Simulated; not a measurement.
The multiplicity was assumed; other spin states weren't computed.

Species: Si20 (charge 0, multiplicity 1).

Level of theory: B3LYP-D3(BJ)/def2-SVP. No frequencies were computed at this level.

Input:
```yaml
crystal:
  periodic: [false, false, false]
  atoms:
    - { symbol: Si, position_ang: [1.9805, 1.932, 1.9603] }
    - { symbol: Si, position_ang: [1.9544, 1.9531, -1.9616] }
    - { symbol: Si, position_ang: [1.9399, -1.9604, 1.9475] }
    - { symbol: Si, position_ang: [1.9933, -1.9558, -1.963] }
    - { symbol: Si, position_ang: [-1.9583, 1.9509, 1.9456] }
    - { symbol: Si, position_ang: [-1.9594, 1.9624, -1.9619] }
    - { symbol: Si, position_ang: [-1.946, -1.9601, 1.9564] }
    - { symbol: Si, position_ang: [-1.9401, -1.9526, -1.9645] }
    - { symbol: Si, position_ang: [1.2105, 0.0052, 3.1855] }
    - { symbol: Si, position_ang: [1.2096, -0.0027, -3.1595] }
    - { symbol: Si, position_ang: [-1.2166, -0.0032, 3.175] }
    - { symbol: Si, position_ang: [-1.2019, 0.0007, -3.1628] }
    - { symbol: Si, position_ang: [3.1418, 1.22, -0.0113] }
    - { symbol: Si, position_ang: [-3.1822, 1.2125, 0.0053] }
    - { symbol: Si, position_ang: [3.1657, -1.221, -0.0014] }
    - { symbol: Si, position_ang: [-3.1661, -1.1962, 0.0058] }
    - { symbol: Si, position_ang: [0.0042, 3.1787, 1.2063] }
    - { symbol: Si, position_ang: [-0.007, -3.1622, 1.2142] }
    - { symbol: Si, position_ang: [0.0001, 3.1598, -1.2094] }
    - { symbol: Si, position_ang: [-0.0226, -3.1612, -1.2067] }
basis:
  gaussian: { orbitals: def2-svp }
hamiltonian:
  xc: b3lyp
  dispersion: d3bj
relax:
  max_steps: 150
```

Output:

```
[...]
these checks for a lower state are left out or cut short: starts, cluster_reference, orbital_swaps, neighbouring_geometries, increment
3519 factors; integrals over basis functions are off by at most 2.5e-4 eV
mean field evaluation 224: about -157503.4228 eV, gradient 8.3e-4 eV
mean field -157503.42275758 eV, -5788.1440266868 hartree, gradient 3.2e-6 eV, S^2 0.000000; 1 other end points of the search recorded, 0 dependent functions left out
reference -157503.42315592 eV, -5788.1440413253 hartree; 140, 140 occupied and 220, 220 virtual orbitals, 3519 factors
relax step   3: F+E_penalty+E_count = -157510.43878542 eV  Δ(F+E_penalty+E_count) = -7.188e-1 eV  max|allowed force component| = 1.185e0 eV/Å  Δτ_max = 0.1988 Å  (170 SCF iters, accepted)
these checks for a lower state are left out or cut short: starts, cluster_reference, orbital_swaps, neighbouring_geometries, increment
3519 factors; integrals over basis functions are off by at most 2.4e-4 eV
mean field evaluation 256: about -157504.1323 eV, gradient 1.7e-5 eV
mean field -157504.13233579 eV, -5788.1701032049 hartree, gradient 1.7e-5 eV, S^2 0.000000; 0 other end points of the search recorded, 0 dependent functions left out
reference -157504.13273265 eV, -5788.1701177891 hartree; 140, 140 occupied and 220, 220 virtual orbitals, 3519 factors
relax step   4: F+E_penalty+E_count = -157511.26226579 eV  Δ(F+E_penalty+E_count) = -8.235e-1 eV  max|allowed force component| = 8.749e-1 eV/Å  Δτ_max = 0.1949 Å  (80 SCF iters, accepted)
these checks for a lower state are left out or cut short: starts, cluster_reference, orbital_swaps, neighbouring_geometries, increment
3519 factors; integrals over basis functions are off by at most 2.1e-4 eV
mean field -157504.97535403 eV, -5788.2010835540 hartree, gradient 1.8e-5 eV, S^2 0.000000; 0 other end points of the search recorded, 0 dependent functions left out
reference -157504.97575232 eV, -5788.2010981907 hartree; 140, 140 occupied and 220, 220 virtual orbitals, 3519 factors
relax step   5: F+E_penalty+E_count = -157512.20823632 eV  Δ(F+E_penalty+E_count) = -9.460e-1 eV  max|allowed force component| = 7.543e-1 eV/Å  Δτ_max = 0.1950 Å  (64 SCF iters, accepted)
these checks for a lower state are left out or cut short: starts, cluster_reference, orbital_swaps, neighbouring_geometries, increment
3519 factors; integrals over basis functions are off by at most 2.0e-4 eV
mean field -157505.63720435 eV, -5788.2254061044 hartree, gradient 4.4e-5 eV, S^2 0.000000; 0 other end points of the search recorded, 0 dependent functions left out
reference -157505.63760811 eV, -5788.2254209422 hartree; 140, 140 occupied and 220, 220 virtual orbitals, 3519 factors
relax step   6: F+E_penalty+E_count = -157512.84650556 eV  Δ(F+E_penalty+E_count) = -6.383e-1 eV  max|allowed force component| = 1.028e0 eV/Å  Δτ_max = 0.1944 Å  (53 SCF iters, accepted)
these checks for a lower state are left out or cut short: starts, cluster_reference, orbital_swaps, neighbouring_geometries, increment
3519 factors; integrals over basis functions are off by at most 2.0e-4 eV
mean field -157506.45170925 eV, -5788.2553386074 hartree, gradient 2.7e-5 eV, S^2 0.000000; 0 other end points of the search recorded, 0 dependent functions left out
reference -157506.45212062 eV, -5788.2553537252 hartree; 140, 140 occupied and 220, 220 virtual orbitals, 3519 factors
relax step   7: F+E_penalty+E_count = -157513.54642995 eV  Δ(F+E_penalty+E_count) = -6.999e-1 eV  max|allowed force component| = 7.991e-1 eV/Å  Δτ_max = 0.1952 Å  (49 SCF iters, accepted)
these checks for a lower state are left out or cut short: starts, cluster_reference, orbital_swaps, neighbouring_geometries, increment
3519 factors; integrals over basis functions are off by at most 2.0e-4 eV
mean field evaluation 288: about -157507.0700 eV, gradient 1.4e-5 eV
mean field -157507.07004377 eV, -5788.2780619819 hartree, gradient 1.5e-5 eV, S^2 0.000000; 0 other end points of the search recorded, 0 dependent functions left out
reference -157507.07046193 eV, -5788.2780773491 hartree; 140, 140 occupied and 220, 220 virtual orbitals, 3519 factors
relax step   8: F+E_penalty+E_count = -157514.05335825 eV  Δ(F+E_penalty+E_count) = -5.069e-1 eV  max|allowed force component| = 4.728e-1 eV/Å  Δτ_max = 0.1924 Å  (47 SCF iters, accepted)
these checks for a lower state are left out or cut short: starts, cluster_reference, orbital_swaps, neighbouring_geometries, increment
3519 factors; integrals over basis functions are off by at most 2.0e-4 eV
mean field -157507.22262805 eV, -5788.2836693510 hartree, gradient 2.6e-5 eV, S^2 0.000000; 0 other end points of the search recorded, 0 dependent functions left out
reference -157507.22305199 eV, -5788.2836849303 hartree; 140, 140 occupied and 220, 220 virtual orbitals, 3519 factors
relax step   9: F+E_penalty+E_count = -157514.22701614 eV  Δ(F+E_penalty+E_count) = -1.737e-1 eV  max|allowed force component| = 2.757e-1 eV/Å  Δτ_max = 0.2000 Å  (47 SCF iters, accepted)
these checks for a lower state are left out or cut short: starts, cluster_reference, orbital_swaps, neighbouring_geometries, increment
3519 factors; integrals over basis functions are off by at most 2.3e-4 eV
mean field -157507.18731598 eV, -5788.2823716560 hartree, gradient 2.4e-5 eV, S^2 0.000000; 0 other end points of the search recorded, 0 dependent functions left out
reference -157507.18773839 eV, -5788.2823871796 hartree; 140, 140 occupied and 220, 220 virtual orbitals, 3519 factors
relax step  10: F+E_penalty+E_count = -157514.14673443 eV  Δ(F+E_penalty+E_count) = +8.028e-2 eV  max|allowed force component| = 3.328e-1 eV/Å  Δτ_max = 0.2000 Å  (47 SCF iters, rejected (line search))
these checks for a lower state are left out or cut short: starts, cluster_reference, orbital_swaps, neighbouring_geometries, increment
3519 factors; integrals over basis functions are off by at most 2.0e-4 eV
mean field -157507.24513523 eV, -5788.2844964745 hartree, gradient 1.7e-5 eV, S^2 0.000000; 0 other end points of the search recorded, 0 dependent functions left out
reference -157507.24555941 eV, -5788.2845120629 hartree; 140, 140 occupied and 220, 220 virtual orbitals, 3519 factors
relax step  11: F+E_penalty+E_count = -157514.26420578 eV  Δ(F+E_penalty+E_count) = -3.719e-2 eV  max|allowed force component| = 1.959e-1 eV/Å  Δτ_max = 0.0797 Å  (44 SCF iters, accepted)
these checks for a lower state are left out or cut short: starts, cluster_reference, orbital_swaps, neighbouring_geometries, increment
3519 factors; integrals over basis functions are off by at most 2.1e-4 eV
mean field -157507.29571633 eV, -5788.2863552954 hartree, gradient 2.8e-5 eV, S^2 0.000000; 0 other end points of the search recorded, 0 dependent functions left out
reference -157507.29614189 eV, -5788.2863709345 hartree; 140, 140 occupied and 220, 220 virtual orbitals, 3519 factors
relax step  12: F+E_penalty+E_count = -157514.27824401 eV  Δ(F+E_penalty+E_count) = -1.404e-2 eV  max|allowed force component| = 1.447e-1 eV/Å  Δτ_max = 0.0693 Å  (42 SCF iters, accepted)
these checks for a lower state are left out or cut short: starts, cluster_reference, orbital_swaps, neighbouring_geometries, increment
3519 factors; integrals over basis functions are off by at most 2.0e-4 eV
mean field evaluation 320: about -157507.2810 eV, gradient 2.8e0 eV
mean field -157507.27956710 eV, -5788.2857618222 hartree, gradient 2.3e-5 eV, S^2 0.000000; 0 other end points of the search recorded, 0 dependent functions left out
reference -157507.27999243 eV, -5788.2857774528 hartree; 140, 140 occupied and 220, 220 virtual orbitals, 3519 factors
relax step  13: F+E_penalty+E_count = -157514.28102989 eV  Δ(F+E_penalty+E_count) = -2.786e-3 eV  max|allowed force component| = 8.177e-2 eV/Å  Δτ_max = 0.0315 Å  (43 SCF iters, accepted)
these checks for a lower state are left out or cut short: starts, cluster_reference, orbital_swaps, neighbouring_geometries, increment
3519 factors; integrals over basis functions are off by at most 2.1e-4 eV
mean field -157507.29131110 eV, -5788.2861934063 hartree, gradient 2.6e-5 eV, S^2 0.000000; 0 other end points of the search recorded, 0 dependent functions left out
reference -157507.29173668 eV, -5788.2862090462 hartree; 140, 140 occupied and 220, 220 virtual orbitals, 3519 factors
relax step  14: F+E_penalty+E_count = -157514.28356965 eV  Δ(F+E_penalty+E_count) = -2.540e-3 eV  max|allowed force component| = 2.942e-2 eV/Å  Δτ_max = 0.0243 Å  (44 SCF iters, accepted)
these checks for a lower state are left out or cut short: starts, cluster_reference, orbital_swaps, neighbouring_geometries, increment
3519 factors; integrals over basis functions are off by at most 2.1e-4 eV
mean field -157507.29223921 eV, -5788.2862275136 hartree, gradient 2.6e-5 eV, S^2 0.000000; 0 other end points of the search recorded, 0 dependent functions left out
reference -157507.29266504 eV, -5788.2862431628 hartree; 140, 140 occupied and 220, 220 virtual orbitals, 3519 factors
relax step  15: F+E_penalty+E_count = -157514.28365821 eV  Δ(F+E_penalty+E_count) = -8.855e-5 eV  max|allowed force component| = 2.729e-2 eV/Å  Δτ_max = 0.0153 Å  (43 SCF iters, accepted)
these checks for a lower state are left out or cut short: starts, cluster_reference, orbital_swaps, neighbouring_geometries, increment
3519 factors; integrals over basis functions are off by at most 2.1e-4 eV
mean field -157507.29215183 eV, -5788.2862243025 hartree, gradient 2.3e-5 eV, S^2 0.000000; 0 other end points of the search recorded, 0 dependent functions left out
reference -157507.29257757 eV, -5788.2862399482 hartree; 140, 140 occupied and 220, 220 virtual orbitals, 3519 factors
relax step  16: F+E_penalty+E_count = -157514.28379256 eV  Δ(F+E_penalty+E_count) = -1.344e-4 eV  max|allowed force component| = 2.037e-2 eV/Å  Δτ_max = 0.0148 Å  (44 SCF iters, accepted)
these checks for a lower state are left out or cut short: starts, cluster_reference, orbital_swaps, neighbouring_geometries, increment
3519 factors; integrals over basis functions are off by at most 2.1e-4 eV
mean field evaluation 352: about -157507.2912 eV, gradient 8.7e-4 eV
mean field -157507.29121837 eV, -5788.2861899987 hartree, gradient 2.5e-5 eV, S^2 0.000000; 0 other end points of the search recorded, 0 dependent functions left out
reference -157507.29164415 eV, -5788.2862056457 hartree; 140, 140 occupied and 220, 220 virtual orbitals, 3519 factors
relax step  17: F+E_penalty+E_count = -157514.28394740 eV  Δ(F+E_penalty+E_count) = -1.548e-4 eV  max|allowed force component| = 1.265e-2 eV/Å  Δτ_max = 0.0080 Å  (44 SCF iters, accepted)
these checks for a lower state are left out or cut short: starts, cluster_reference, orbital_swaps, neighbouring_geometries, increment
3519 factors; integrals over basis functions are off by at most 2.1e-4 eV
mean field -157507.29203315 eV, -5788.2862199412 hartree, gradient 2.6e-5 eV, S^2 0.000000; 0 other end points of the search recorded, 0 dependent functions left out
reference -157507.29245893 eV, -5788.2862355882 hartree; 140, 140 occupied and 220, 220 virtual orbitals, 3519 factors
relax step  18: F+E_penalty+E_count = -157514.28404642 eV  Δ(F+E_penalty+E_count) = -9.902e-5 eV  max|allowed force component| = 2.524e-3 eV/Å  Δτ_max = 0.0029 Å  (36 SCF iters, accepted)
3519 factors; integrals over basis functions are off by at most 2.1e-4 eV
mean field evaluation 384: about -157507.2920 eV, gradient 8.7e-5 eV
mean field -157507.29203315 eV, -5788.2862199412 hartree, gradient 2.6e-5 eV, S^2 0.000000; 1 other end points of the search recorded, 0 dependent functions left out
reference -157507.29245893 eV, -5788.2862355882 hartree; 140, 140 occupied and 220, 220 virtual orbitals, 3519 factors
Total energy: -157514.28447220 eV, -5788.5431873366 hartree
Atom 0 at     2.250025     2.225919     2.242413 Å, force     0.000624     0.000635     0.000418 eV/Å
Atom 1 at     2.145055     2.094863    -2.153017 Å, force    -0.000272     0.000974    -0.000657 eV/Å
Atom 2 at     1.685162    -1.928154     1.850002 Å, force     0.000546    -0.000209    -0.001395 eV/Å
Atom 3 at     2.114984    -2.116280    -2.169065 Å, force    -0.001436     0.000475     0.000802 eV/Å
Atom 4 at    -1.765400     1.545969     1.522049 Å, force     0.000035    -0.000664     0.000520 eV/Å
Atom 5 at    -1.830564     1.506816    -1.668002 Å, force    -0.001303    -0.000163     0.001359 eV/Å
Atom 6 at    -1.471769    -1.728186     1.635523 Å, force     0.000960     0.000339    -0.000653 eV/Å
Atom 7 at    -1.638060    -1.495294    -1.681602 Å, force    -0.002138    -0.001561     0.001137 eV/Å
Atom 8 at     1.029440     0.181143     2.592125 Å, force    -0.000114    -0.000779    -0.000086 eV/Å
Atom 9 at     1.019818     0.000456    -2.652302 Å, force     0.001084    -0.001130    -0.002524 eV/Å
Atom 10 at    -1.232352     0.000115     3.216477 Å, force    -0.001402     0.000293     0.000523 eV/Å
Atom 11 at    -1.273627     0.020097    -3.454807 Å, force    -0.000193     0.000881    -0.001552 eV/Å
Atom 12 at     2.614589     1.244638     0.031217 Å, force     0.001622     0.000092     0.000800 eV/Å
Atom 13 at    -3.621456     1.402740    -0.003081 Å, force     0.000137    -0.000754    -0.000606 eV/Å
Atom 14 at     2.568191    -1.102536    -0.083434 Å, force    -0.000295    -0.001194     0.002212 eV/Å
Atom 15 at    -3.015752    -0.977348     0.059137 Å, force     0.001850     0.001187    -0.000537 eV/Å
Atom 16 at     0.110706     2.901352     1.248251 Å, force    -0.000866     0.000961    -0.000077 eV/Å
Atom 17 at    -0.016889    -3.630453     1.376663 Å, force     0.000161     0.000473     0.000111 eV/Å
Atom 18 at     0.139333     2.604400    -1.010978 Å, force     0.000639     0.000211     0.000240 eV/Å
Atom 19 at     0.188364    -2.750357    -0.897769 Å, force     0.000362    -0.000066    -0.000034 eV/Å
Dipole moment:     0.011675     0.002158    -0.016505 e Å
```

Cost: around 4 core-hours (rough).
